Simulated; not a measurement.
Breaking the Ga1–H2 bond in FGaH2 (SMILES [F][GaH2]) (multiplicity 1 held, fragments rigid). Energies count from the point at 1.556 Å.
Geometry at that point (charge 0, multiplicity 1):
```xyz
4

Ga    -0.15315    -0.29827     0.09911
H      0.62377    -1.05783     1.21321
H     -1.47627    -0.60251    -0.66152
F      0.62223     1.21187    -0.40268
```

R- and RO- levels are restricted; in cc, def2 and unpolarised 6-31G sets they are followed outwards from rest. Unrestricted levels (U-) break spin symmetry where that is lower. Levels need not reach the same state.

Correlated levels freeze the cores. Filled d and f shells under p-block atoms count as core.

Programs: an electronic-structure code (Gaussian basis) for Hartree–Fock, density functionals and correlated methods.

Question: One of these levels gives 366.0 kJ/mol for the energy at R = 4.980 Å. Which one is it?
A) U-HF/cc-pVDZ
B) U-MP2/cc-pVDZ
C) R-CCSD/cc-pVDZ

Answer: C, R-CCSD/cc-pVDZ. The others give 267.8 (U-HF/cc-pVDZ), 321.6 (U-MP2/cc-pVDZ). This far out, CCSD on a closed-shell reference ends too high, so its 366.0 kJ/mol reflects a failure of the method and is not the bond's true energy.

Doubts at one or more of the structures used: a spin-contaminated determinant (U-HF/cc-pVDZ, U-MP2/cc-pVDZ); other coupled-cluster roots lie near (R-CCSD/cc-pVDZ); T1 above 0.05 (R-CCSD/cc-pVDZ); a restricted determinant that unrestricted orbitals would lower (R-CCSD/cc-pVDZ).

The program is an electronic-structure code.
